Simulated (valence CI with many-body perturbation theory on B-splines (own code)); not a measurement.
E1 line list for Cm90+

Level of theory: valence CI with perturbative core correlation (CI+MBPT): four valence electrons over a frozen Dirac-Fock core [He], a basis of 11 s, 11 p, 10 d, 8 f, 5 g, 2 h functions for each j, with the one-electron correlation potential Σ1 (screened to all orders), the two-electron term Σ2, the three-electron term Σ3, Breit, model QED; selected single and double excitations, second order for the rest, scaled by the run's own slope (own B-spline code, finite nucleus).

The last digits are not significant, and no measured levels were compared; by estimate large intervals hold to a few tenths of a per cent, small ones and those within an open d or f shell to about a per cent. Among the levels kept, up to 990 cm⁻¹ of a level comes from second order outside the variational space, and about a tenth of that is noise between levels of different J, which matters for small intervals.

Lines 51 to 100 of 583 in falling wavelength, among levels below 233270 × 10³ cm⁻¹, chosen from the strongest by gf and those to the six lowest levels. Wavelengths and rates use the calculated energies. Electric multipoles are in the length gauge, E1 and E2 with the static RPA response of the core. Weak lines are less certain than strong ones. Lines between different terms over intervals too small for the method are left out, as are lines whose strength nearly cancels. The highest levels of a list are the least certain.

Levels are named by their leading jj configuration (3d3/2^4 stands for four electrons in 3d with j = 3/2), which in mixed levels can hold well under half, so a name can repeat and another be missing. Letters in brackets count levels of one name in rising energy.

```
λ vac (nm)                           Upper                           Lower   A (s⁻¹)  S (a.u.)
     2.679  (2s 2p1/2 2p3/2 3d5/2) J=1 [b]  (2s 2p1/2 2p3/2 3p3/2) J=1 [b]  2.35e+11  6.70e-03
     2.679  (2s 2p1/2 2p3/2 3d5/2) J=2 [a]  (2s 2p1/2 2p3/2 3p3/2) J=1 [a]  2.91e+11  1.38e-02
     2.662          (2s^2 2p3/2 3d5/2) J=2          (2s^2 2p3/2 3p3/2) J=1  2.81e+11  1.31e-02
     2.659  (2s 2p1/2 2p3/2 3d5/2) J=2 [b]  (2s 2p1/2 2p3/2 3p3/2) J=2 [b]  2.02e+11  9.39e-03
     2.645       (2p1/2^2 2p3/2 3p3/2) J=2  (2s 2p1/2 2p3/2 3p3/2) J=1 [c]  1.14e+11  5.20e-03
     2.606          (2s 2p1/2^2 2p3/2) J=2          (2s^2 2p1/2 2p3/2) J=1  3.52e+10  1.54e-03
     2.574  (2s 2p1/2 2p3/2 3d5/2) J=3 [a]  (2s 2p1/2 2p3/2 3p3/2) J=3 [a]  9.25e+10  5.45e-03
     2.565  (2s 2p1/2 2p3/2 3d5/2) J=4 [b]      (2s 2p1/2 2p3/2 3p3/2) J=4  1.29e+11  9.69e-03
     2.521  (2s 2p1/2 2p3/2 3d5/2) J=1 [a]  (2s 2p1/2 2p3/2 3p3/2) J=1 [a]  2.42e+11  5.74e-03
     2.493       (2p1/2^2 2p3/2 3d5/2) J=1       (2p1/2^2 2p3/2 3p3/2) J=1  3.28e+11  7.52e-03
     2.490          (2s^2 2p3/2 3d5/2) J=3          (2s^2 2p3/2 3p3/2) J=3  1.18e+11  6.28e-03
     2.239      (2s 2p1/2 2p3/2^2) J=1 [a]              (2s^2 2p3/2^2) J=2  5.74e+10  9.55e-04
     2.226      (2s 2p1/2 2p3/2^2) J=2 [b]              (2s^2 2p3/2^2) J=2  4.25e+10  1.16e-03
     2.171       (2p1/2^2 2p3/2 3d3/2) J=3      (2s 2p1/2 2p3/2 3d3/2) J=4  1.31e+11  4.61e-03
     2.164       (2p1/2^2 2p3/2 3d5/2) J=4      (2s 2p1/2 2p3/2 3d5/2) J=5  1.28e+11  5.77e-03
     2.108          (2s 2p1/2^2 2p3/2) J=1          (2s^2 2p1/2 2p3/2) J=2  1.08e+11  1.50e-03
     2.054          (2s 2p1/2^2 2p3/2) J=1          (2s^2 2p1/2 2p3/2) J=1  2.31e+10  2.96e-04
     1.942          (2s^2 2p1/2 4d3/2) J=1          (2s^2 2p1/2 4p1/2) J=0  2.87e+12  3.12e-02
     1.912          (2s 2p1/2^2 4d3/2) J=1          (2s 2p1/2^2 4p1/2) J=1  1.53e+12  1.58e-02
     1.908          (2s 2p1/2^2 4d3/2) J=1          (2s 2p1/2^2 4p1/2) J=0  3.03e+12  3.12e-02
     1.907          (2s 2p1/2^2 4d3/2) J=2          (2s 2p1/2^2 4p1/2) J=1  4.48e+12  7.67e-02
     1.902          (2s^2 2p1/2 4d3/2) J=2          (2s^2 2p1/2 4p1/2) J=1  4.57e+12  7.76e-02
     1.883          (2s 2p1/2^2 4p3/2) J=1             (2s 2p1/2^2 4s) J=0  3.64e+12  3.60e-02
     1.869          (2s^2 2p1/2 4d3/2) J=1          (2s^2 2p1/2 4p1/2) J=1  1.66e+12  1.61e-02
     1.852          (2s^2 2p1/2 4p3/2) J=1             (2s^2 2p1/2 4s) J=1  1.92e+12  1.81e-02
     1.850          (2s^2 2p1/2 4p3/2) J=2             (2s^2 2p1/2 4s) J=1  5.55e+12  8.67e-02
     1.846          (2s 2p1/2^2 4p3/2) J=2             (2s 2p1/2^2 4s) J=1  5.61e+12  8.71e-02
     1.845          (2s^2 2p1/2 4p3/2) J=1             (2s^2 2p1/2 4s) J=0  3.81e+12  3.54e-02
     1.837          (2s 2p1/2^2 4p3/2) J=1             (2s 2p1/2^2 4s) J=1  1.95e+12  1.79e-02
    0.8229  (2s 2p1/2 2p3/2 3p3/2) J=3 [b]     (2s 2p1/2 2p3/2 3s) J=2 [c]  1.45e+12  2.79e-03
    0.8134  (2s 2p1/2 2p3/2 3d3/2) J=3 [b]  (2s 2p1/2 2p3/2 3p1/2) J=2 [b]  7.00e+12  1.30e-02
    0.8124  (2s 2p1/2 2p3/2 3d3/2) J=2 [d]  (2s 2p1/2 2p3/2 3p1/2) J=1 [c]  9.20e+12  1.22e-02
    0.8110  (2s 2p1/2 2p3/2 3d3/2) J=1 [d]  (2s 2p1/2 2p3/2 3p1/2) J=1 [c]  7.36e+12  5.82e-03
    0.8104          (2s^2 2p1/2 3d3/2) J=1          (2s^2 2p1/2 3p1/2) J=0  8.99e+12  7.08e-03
    0.8079  (2s 2p1/2 2p3/2 3d3/2) J=2 [b]  (2s 2p1/2 2p3/2 3p1/2) J=2 [b]  9.21e+12  1.20e-02
    0.8043  (2s 2p1/2 2p3/2 3d3/2) J=0 [b]  (2s 2p1/2 2p3/2 3p1/2) J=1 [c]  9.05e+12  2.32e-03
    0.8006  (2s 2p1/2 2p3/2 3d3/2) J=1 [b]  (2s 2p1/2 2p3/2 3p1/2) J=2 [b]  1.16e+13  8.80e-03
    0.7986  (2s 2p1/2 2p3/2 3d3/2) J=3 [a]      (2s 2p1/2 2p3/2 3p1/2) J=3  1.35e+12  2.38e-03
    0.7935  (2s 2p1/2 2p3/2 3p3/2) J=2 [a]     (2s 2p1/2 2p3/2 3s) J=2 [b]  3.02e+12  3.73e-03
    0.7925          (2s^2 2p3/2 3d3/2) J=2          (2s^2 2p3/2 3p1/2) J=1  7.23e+12  8.88e-03
    0.7924          (2s^2 2p3/2 3d3/2) J=2          (2s^2 2p3/2 3p1/2) J=2  7.11e+12  8.73e-03
    0.7915       (2p1/2^2 2p3/2 3d3/2) J=2       (2p1/2^2 2p3/2 3p1/2) J=1  7.43e+12  9.09e-03
    0.7911       (2p1/2^2 2p3/2 3d3/2) J=2       (2p1/2^2 2p3/2 3p1/2) J=2  7.31e+12  8.93e-03
    0.7906          (2s 2p1/2^2 3d3/2) J=1          (2s 2p1/2^2 3p1/2) J=0  9.94e+12  7.28e-03
    0.7890  (2s 2p1/2 2p3/2 3d3/2) J=2 [a]  (2s 2p1/2 2p3/2 3p1/2) J=2 [a]  7.04e+12  8.53e-03
    0.7889          (2s 2p1/2^2 3d3/2) J=1          (2s 2p1/2^2 3p1/2) J=1  5.11e+12  3.72e-03
    0.7876          (2s^2 2p3/2 3d3/2) J=3          (2s^2 2p3/2 3p1/2) J=2  1.47e+13  2.48e-02
    0.7876  (2s 2p1/2 2p3/2 3d5/2) J=3 [c]          (2p1/2^2 2p3/2 3s) J=2  8.58e+12  1.45e-02
    0.7869       (2p1/2^2 2p3/2 3d3/2) J=3       (2p1/2^2 2p3/2 3p1/2) J=2  1.49e+13  2.52e-02
    0.7865          (2s 2p1/2^2 3d3/2) J=2          (2s 2p1/2^2 3p1/2) J=1  1.48e+13  1.78e-02
```

The run behind this took 2.2 min (wall time) on one thread of Intel Xeon Platinum 8259CL (Skylake/Cascade Lake). The host was shared with other jobs, which can slow a run.
